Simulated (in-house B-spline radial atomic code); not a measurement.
Checks on a self-consistent run for the uranium ion U⁷⁺, [Xe] 4f14 5d10 6s1 (6p1/2)1 (6p3/2)4 (9g7/2)1. Method: Dirac-Hartree-Fock, average of the jj configuration, Fermi nucleus of rms radius 5.8571 fm. Calculated with an all-electron radial atomic-structure program (B-spline basis).

```
orbital  q       ε (Eh)     <1/r>         <r²>  small-component weight
  1s1/2  2  -4283.10998   122.409  0.000262033                 0.12726
  2s1/2  2   -810.16870   30.9583   0.00385789                0.030012
  2p1/2  2   -780.40110   30.8792   0.00266447                0.030128
  2p3/2  4   -639.60739   22.7756   0.00382644                0.025491
  3s1/2  2   -210.66258   11.2779    0.0249109                 0.01032
  3p1/2  2   -197.15555   11.1746     0.022425                0.010265
  3p3/2  4   -164.38396   9.04215    0.0285111               0.0089206
  3d3/2  4   -143.07396   8.92459    0.0214608               0.0087746
  3d5/2  6   -136.47671   8.49289    0.0230823                0.008434
  4s1/2  2    -58.35335   4.82132     0.115505               0.0037203
  4p1/2  2    -52.22334    4.7105     0.115384               0.0036209
  4p3/2  4    -43.57122   4.00298     0.141775               0.0031422
  4d3/2  4    -33.75923   3.81604     0.141418               0.0029208
  4d5/2  6    -32.15704   3.66542     0.149937               0.0027955
  4f5/2  6    -19.22576   3.38558     0.144126               0.0024321
  4f7/2  8    -18.81432   3.32914     0.148338               0.0023806
  5s1/2  2    -16.54411   2.11765     0.500509               0.0011627
  5p1/2  2    -14.05657   2.01218     0.542494                0.001078
  5p3/2  4    -12.00241   1.76705     0.655726              0.00092914
  5d3/2  4     -8.17520   1.55965     0.812948              0.00075209
  5d5/2  6     -7.86039   1.50299     0.863684              0.00071218
  6s1/2  1     -5.59901  0.972706      2.10256              0.00034369
  6p1/2  1     -4.67622  0.900907       2.4201              0.00030404
  6p3/2  4     -4.15728  0.800294      2.90747              0.00025329
  9g7/2  1     -0.41874  0.116345      190.909              1.5412e-05
```

Electron-electron repulsion V_ee = 9661.8668 hartree.

(1) What total energy follows from the eigenvalues?

(2) Does the Dirac virial theorem hold?

(3) What diamagnetic shielding (Lamb formula) and susceptibility (Langevin formula) do the radii give?

## Answers

(1) The eigenvalues count the repulsion twice, so E = Σqε - V_ee = -18375.801 - 9661.867 = -28037.668 hartree; the run printed -28037.668.

(2) For a point nucleus E = -2c²Σq·w, with w the small-component weight. Here Σq·w = 0.74583 and c = 137.0360, so the ratio E/(-2c²Σq·w) is 1.000933; the finite nucleus accounts for the departure from 1.

(3) σ = (α²/3)Σq<1/r> = 782.379/(3·137.036²) = 13888 ppm, and χ = -0.79199×10⁻⁶·Σq<r²> = -178.4×10⁻⁶ cm³/mol with Σq<r²> = 225.21 bohr². Both are non-relativistic formulas without the paramagnetism of open shells; for so heavy an element the full relativistic shielding is larger by tens of per cent and can be twice as large.

Time and hardware: the calculation behind this took 1.9 s of wall time on one thread (processor not recorded).
